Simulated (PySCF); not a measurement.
The aim was a calculation of C₇H₁₃O, doublet, geometry from GFN2-xTB with PySCF with B3LYP/STO-3G.

Input for PySCF:
```python
from pyscf import gto, scf, dft

mol = gto.Mole()
mol.atom = '''
    C     3.614246    0.399419   -1.196015
    C     2.416053    1.012689   -0.481432
    C     1.376988   -0.047412   -0.128256
    C     0.159283    0.569650    0.592008
    C    -0.809820   -0.472856    0.967001
    C    -2.128862   -0.644232    0.459055
    C    -2.643316    0.354542   -0.557687
    O    -2.834287   -1.581368    0.837936
    H     4.343937    1.167015   -1.441934
    H     3.302499   -0.086057   -2.118049
    H     4.096509   -0.343363   -0.564623
    H     2.752643    1.509431    0.431300
    H     1.959731    1.770028   -1.122798
    H     1.829842   -0.804664    0.514114
    H     1.035251   -0.543346   -1.038854
    H    -0.289817    1.330523   -0.045133
    H     0.532157    1.054695    1.501381
    H    -0.476137   -1.226139    1.668245
    H    -1.998123    0.374015   -1.433225
    H    -2.675078    1.351408   -0.122590
    H    -3.646547    0.066597   -0.859369
'''
mol.basis = 'sto-3g'
mol.charge = 0
mol.spin = 1
mol.verbose = 4
mol.build()

mf = dft.UKS(mol)
mf.xc = 'b3lyp'
mf.max_cycles = 200
mf.conv_tol = 1e-2
mf.kernel()
```

It wrote (shortened):

```
PySCF version 2.14.0

[INPUT] verbose = 4
[INPUT] num. atoms = 21
[INPUT] num. electrons = 63
[INPUT] charge = 0
[INPUT] spin (= nelec alpha-beta = 2S) = 1
[INPUT] symmetry False subgroup None
[INPUT] Mole.unit = angstrom
[INPUT] Symbol           X                Y                Z      unit          X                Y                Z       unit  Magmom
[INPUT]  1 C      3.614246000000   0.399419000000  -1.196015000000 AA    6.829935086805   0.754792518948  -2.260140790872 Bohr   0.0
[INPUT]  2 C      2.416053000000   1.012689000000  -0.481432000000 AA    4.565678472434   1.913704859360  -0.909774627602 Bohr   0.0
[INPUT]  3 C      1.376988000000  -0.047412000000  -0.128256000000 AA    2.602130196813  -0.089595695018  -0.242368713832 Bohr   0.0
[INPUT]  4 C      0.159283000000   0.569650000000   0.592008000000 AA    0.301001246299   1.076482486858   1.118732983552 Bohr   0.0
[INPUT]  5 C     -0.809820000000  -0.472856000000   0.967001000000 AA   -1.530338010195  -0.893568336357   1.827367052181 Bohr   0.0
[INPUT]  6 C     -2.128862000000  -0.644232000000   0.459055000000 AA   -4.022966136994  -1.217422040681   0.867488226112 Bohr   0.0
[INPUT]  7 C     -2.643316000000   0.354542000000  -0.557687000000 AA   -4.995143300681   0.669987279656  -1.053875693230 Bohr   0.0
[INPUT]  8 O     -2.834287000000  -1.581368000000   0.837936000000 AA   -5.356026188415  -2.988352422151   1.583469549914 Bohr   0.0
[INPUT]  9 H      4.343937000000   1.167015000000  -1.441934000000 AA    8.208851232365   2.205338733259  -2.724860349699 Bohr   0.0
[INPUT] 10 H      3.302499000000  -0.086057000000  -2.118049000000 AA    6.240818636650  -0.162624161102  -4.002532528409 Bohr   0.0
[INPUT] 11 H      4.096509000000  -0.343363000000  -0.564623000000 AA    7.741280076816  -0.648862031309  -1.066982833630 Bohr   0.0
[INPUT] 12 H      2.752643000000   1.509431000000   0.431300000000 AA    5.201741388701   2.852411193928   0.815038877525 Bohr   0.0
[INPUT] 13 H      1.959731000000   1.770028000000  -1.122798000000 AA    3.703354867820   3.344868152812  -2.121780713209 Bohr   0.0
[INPUT] 14 H      1.829842000000  -0.804664000000   0.514114000000 AA    3.457900231226  -1.520594582297   0.971534656805 Bohr   0.0
[INPUT] 15 H      1.035251000000  -0.543346000000  -1.038854000000 AA    1.956340860182  -1.026775130878  -1.963149543409 Bohr   0.0
[INPUT] 16 H     -0.289817000000   1.330523000000  -0.045133000000 AA   -0.547674756243   2.514324072435  -0.085289009180 Bohr   0.0
[INPUT] 17 H      0.532157000000   1.054695000000   1.501381000000 AA    1.005630985270   1.993084694948   2.837198898626 Bohr   0.0
[INPUT] 18 H     -0.476137000000  -1.226139000000   1.668245000000 AA   -0.899768527772  -2.317066900648   3.152526158675 Bohr   0.0
[INPUT] 19 H     -1.998123000000   0.374015000000  -1.433225000000 AA   -3.775905233194   0.706785916479  -2.708402724880 Bohr   0.0
[INPUT] 20 H     -2.675078000000   1.351408000000  -0.122590000000 AA   -5.055164781849   2.553791002546  -0.231661525610 Bohr   0.0
[INPUT] 21 H     -3.646547000000   0.066597000000  -0.859369000000 AA   -6.890975130354   0.125850090718  -1.623972049941 Bohr   0.0

nuclear repulsion = 360.339854256163
number of shells = 37
number of NR pGTOs = 159
number of NR cGTOs = 53
basis = sto-3g
ecp = {}

******** <class 'pyscf.dft.uks.UKS'> ********
method = UKS
initial guess = minao
damping factor = 0
level_shift factor = 0
DIIS = <class 'pyscf.scf.diis.CDIIS'>
diis_start_cycle = 1
diis_space = 8
diis_damp = 0
SCF conv_tol = 0.01
SCF conv_tol_grad = None
SCF max_cycles = 50
direct_scf = True
direct_scf_tol = 1e-13
number electrons alpha = 32  beta = 31
XC library pyscf.dft.libxc version 7.1.2
    S. Lehtola, C. Steigemann, M. J. T. Oliveira, and M. A. L. Marques,  SoftwareX 7, 1–5 (2018)
XC functionals = b3lyp
    P. J. Stephens, F. J. Devlin, C. F. Chabalowski, and M. J. Frisch,  J. Phys. Chem. 98, 11623 (1994)
radial grids:
    Treutler-Ahlrichs [JCP 102, 346 (1995); DOI:10.1063/1.469408] (M4) radial grids

becke partition: Becke, JCP 88, 2547 (1988); DOI:10.1063/1.454033
pruning grids: <function nwchem_prune>
grids dens level: 3
symmetrized grids: False
atomic radii adjust function: <function treutler_atomic_radii_adjust>
small_rho_cutoff = 0
<class 'pyscf.dft.uks.UKS'> does not have attributes  max_cycles
Set gradient conv threshold to 0.1
tot grids = 240416
init E= -346.193248334595

cycle= 1 E= -345.22212059119  delta_E= 0.971  |g|= 0.46  |ddm|= 3.98
cycle= 2 E= -343.878753164661  delta_E= 1.34  |g|= 1.48  |ddm|= 2.38
cycle= 3 E= -345.376157528481  delta_E= -1.5  |g|= 0.147  |ddm|= 2.06
cycle= 4 E= -345.389995010907  delta_E= -0.0138  |g|= 0.0626  |ddm|= 0.299
cycle= 5 E= -345.393137260934  delta_E= -0.00314  |g|= 0.015  |ddm|= 0.0946
Extra cycle  E= -345.393303925908  delta_E= -0.000167  |g|= 0.0187  |ddm|= 0.0495
converged SCF energy = -345.393303925908  <S^2> = 0.77076016  2S+1 = 2.0206535
```

Diagnose this run.

mf.max_cycles is no attribute (max_cycle is), and conv_tol is loose. The run ends without an error, but with the wrong result: -345.39330 Eh against -345.39364 Eh for the correct input (0.208 kcal/mol). Signs: <S^2> 0.77 in place of 0.78. Mend: drop both lines.
```diff
 mf.xc = 'b3lyp'
-mf.max_cycles = 200
-mf.conv_tol = 1e-2
 mf.kernel()
```
